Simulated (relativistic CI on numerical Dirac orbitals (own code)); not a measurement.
## Level scheme of Mc63+

Method of calculation: Dirac-Coulomb-Breit CI, separate exchange-only KLI orbitals for each configuration, model QED (radiative potential, 1s self-energy scaled to tabulated hydrogen-like ionisation energies up to Z = 110 and extrapolated), unscaled Slater integrals (own radial code, finite nucleus).

Configuration list (outside the closed core [Ar] 3d10 4p6 4d10): 4s2.4f6, 4s2.4f5.5s, 4s2.4f4.5s2, 4s.4f7, 4s2.4f5.6s, 4f8, 4f6.5s2. Levels of other configurations are missing.

```csv
No.,Configuration,Term,J,E (cm⁻¹),%,Lifetime (s),jj configuration (%)
41,4s2.4f6,3G,5,986970,25,5.73e-06,4f5/2^4 4f7/2^2 (97)
42,4s2.4f6,3K,6,1005628,29,1.14e-05,4f5/2^4 4f7/2^2 (94)
43,4s2.4f6,3P,1,1023151,37,1.37e-05,4f5/2^4 4f7/2^2 (92)
44,4s2.4f6,3F,2,1034149,33,1.40e-05,4f5/2^4 4f7/2^2 (93)
45,4s2.4f6,3F,3,1068720,25,1.13e-05,4f5/2^4 4f7/2^2 (93)
46,4s2.4f6,3H,4,1092005,40,1.01e-05,4f5/2^4 4f7/2^2 (88)
47,4s2.4f6,3H,6,1120461,38,6.44e-06,4f5/2^4 4f7/2^2 (93)
48,4s2.4f6,3F,2,1142136,33,4.24e-06,4f5/2^4 4f7/2^2 (86)
49,4s2.4f6,7F,3,1142899,28,2.88e-07,4f5/2^3 4f7/2^3 (95)
50,4s2.4f6,7F,1,1147145,40,2.20e-07,4f5/2^3 4f7/2^3 (95)
51,4s2.4f6,3F,4,1148777,34,8.47e-06,4f5/2^4 4f7/2^2 (91)
52,4s2.4f6,7F,6,1149202,27,3.63e-07,4f5/2^3 4f7/2^3 (94)
53,4s2.4f6,7F,4,1166241,37,4.02e-07,4f5/2^3 4f7/2^3 (88)
54,4s2.4f6,7F,5,1173619,36,4.36e-07,4f5/2^3 4f7/2^3 (91)
55,4s2.4f6,3O,10,1181573,40,8.85e-07,4f5/2^3 4f7/2^3 (99)
56,4s2.4f6,5L,7,1182553,36,5.53e-07,4f5/2^3 4f7/2^3 (98)
57,4s2.4f6,7F,2,1191383,23,3.55e-07,4f5/2^3 4f7/2^3 (92)
58,4s2.4f6,5L,8,1191927,48,6.61e-07,4f5/2^3 4f7/2^3 (97)
59,4s2.4f6,5L,9,1196515,45,1.15e-06,4f5/2^3 4f7/2^3 (97)
60,4s2.4f6,3O,11,1206301,61,2.09e-06,4f5/2^3 4f7/2^3 (100)
61,4s2.4f6,1Q,12,1211009,52,6.65e-02,4f5/2^3 4f7/2^3 (100)
62,4s2.4f6,5H,3,1212167,31,4.80e-07,4f5/2^3 4f7/2^3 (96)
63,4s2.4f6,5H,6,1219515,29,6.42e-07,4f5/2^3 4f7/2^3 (97)
64,4s2.4f6,3I,5,1220914,24,4.52e-07,4f5/2^3 4f7/2^3 (97)
65,4s2.4f6,5I,4,1221811,30,5.15e-07,4f5/2^3 4f7/2^3 (97)
66,4s2.4f6,5H,5,1226329,27,5.62e-07,4f5/2^3 4f7/2^3 (99)
67,4s2.4f6,3P,0,1227596,32,4.26e-07,4f5/2^3 4f7/2^3 (86)
68,4s2.4f6,3M,8,1227958,34,9.76e-07,4f5/2^3 4f7/2^3 (97)
69,4s2.4f6,3P,2,1228127,26,8.30e-06,4f5/2^4 4f7/2^2 (85)
70,4s2.4f6,3N,9,1234584,33,7.32e-07,4f5/2^3 4f7/2^3 (99)
71,4s2.4f6,3K,7,1234770,44,9.59e-07,4f5/2^3 4f7/2^3 (99)
72,4s2.4f6,5P,1,1241211,36,4.15e-07,4f5/2^3 4f7/2^3 (99)
73,4s2.4f6,5G,6,1241486,29,5.43e-07,4f5/2^3 4f7/2^3 (98)
74,4s2.4f6,5G,3,1244196,32,5.40e-07,4f5/2^3 4f7/2^3 (96)
75,4s2.4f6,5G,4,1245203,29,6.57e-07,4f5/2^3 4f7/2^3 (95)
76,4s2.4f6,3M,8,1251267,42,8.28e-07,4f5/2^3 4f7/2^3 (99)
77,4s2.4f6,3N,10,1252182,45,3.61e-06,4f5/2^3 4f7/2^3 (99)
78,4s2.4f6,3H,5,1254243,24,8.76e-07,4f5/2^3 4f7/2^3 (98)
79,4s2.4f6,3H,6,1257991,25,7.05e-07,4f5/2^3 4f7/2^3 (96)
80,4s2.4f6,3D,2,1264669,23,6.93e-07,4f5/2^3 4f7/2^3 (92)
81,4s2.4f6,3K,7,1264681,28,1.10e-06,4f5/2^3 4f7/2^3 (98)
82,4s2.4f6,5G,3,1268043,22,5.08e-07,4f5/2^3 4f7/2^3 (97)
83,4s2.4f6,1M,9,1270191,58,2.10e-05,4f5/2^3 4f7/2^3 (100)
84,4s2.4f6,3H,4,1274400,29,6.79e-07,4f5/2^3 4f7/2^3 (97)
85,4s2.4f6,3K,7,1275624,28,1.36e-06,4f5/2^3 4f7/2^3 (97)
86,4s2.4f6,3G,3,1282769,38,1.03e-06,4f5/2^3 4f7/2^3 (95)
87,4s2.4f6,3D,1,1284912,36,6.54e-07,4f5/2^3 4f7/2^3 (92)
88,4s2.4f6,3K,6,1286259,53,1.09e-06,4f5/2^3 4f7/2^3 (98)
89,4s2.4f6,3I,5,1286319,38,1.11e-06,4f5/2^3 4f7/2^3 (99)
90,4s2.4f6,3L,8,1288484,41,3.14e-06,4f5/2^3 4f7/2^3 (97)
91,4s2.4f6,3L,9,1291638,49,2.07e-06,4f5/2^3 4f7/2^3 (99)
92,4s2.4f6,3I,6,1292013,39,1.51e-06,4f5/2^3 4f7/2^3 (97)
93,4s2.4f6,5H,7,1297161,28,7.23e-07,4f5/2^3 4f7/2^3 (98)
94,4s2.4f6,3H,4,1299146,23,5.92e-07,4f5/2^3 4f7/2^3 (96)
95,4s2.4f6,3F,2,1301675,22,3.79e-07,4f5/2^3 4f7/2^3 (96)
96,4s2.4f6,3P,0,1307366,58,3.78e-06,4f5/2^4 4f7/2^2 (60)
97,4s2.4f6,5H,3,1311381,18,7.42e-07,4f5/2^3 4f7/2^3 (96)
98,4s2.4f6,3F,4,1318707,42,6.75e-07,4f5/2^3 4f7/2^3 (96)
99,4s2.4f6,3I,5,1321678,37,6.43e-07,4f5/2^3 4f7/2^3 (96)
100,4s2.4f6,3H,6,1328604,44,3.52e-06,4f5/2^3 4f7/2^3 (97)
101,4s2.4f6,3H,5,1329321,38,2.15e-06,4f5/2^3 4f7/2^3 (98)
102,4s2.4f6,3L,7,1330299,32,6.72e-07,4f5/2^3 4f7/2^3 (98)
103,4s2.4f6,5D,4,1331586,27,8.73e-07,4f5/2^3 4f7/2^3 (95)
104,4s2.4f6,3F,2,1333466,28,1.41e-06,4f5/2^3 4f7/2^3 (93)
105,4s2.4f6,1F,3,1340376,32,1.83e-06,4f5/2^3 4f7/2^3 (98)
106,4s2.4f6,5I,8,1354197,36,6.83e-07,4f5/2^3 4f7/2^3 (96)
107,4s2.4f6,3K,6,1355093,38,1.15e-06,4f5/2^3 4f7/2^3 (96)
108,4s2.4f6,5F,1,1355807,35,5.64e-07,4f5/2^3 4f7/2^3 (95)
109,4s2.4f6,3G,3,1359786,25,5.43e-07,4f5/2^3 4f7/2^3 (97)
110,4s2.4f6,3F,4,1364140,29,8.78e-07,4f5/2^3 4f7/2^3 (95)
```

Energies count from the lowest computed level; lifetimes are radiative, by E1, M1, E2, M2 decay to levels of this space only. Filled j subshells are mostly left out of the jj labels.

The mean weight of the leading LS term, summed over parents, in these 70 levels is 34 %, and that of the leading jj configuration (from the same eigenvectors) 95 %, so jj coupling describes them better and the LS labels are nominal.

At this charge energies of transitions that change n are usually good to better than 1 %, and those within a shell (Δn = 0) to a few per cent.

LS names give the leading component of a level, which can be under half, so a name can repeat, a term be missing and a line seem to break the LS rules.

Cost: the calculation behind this took 0.79 s of wall time on one thread (processor not recorded).
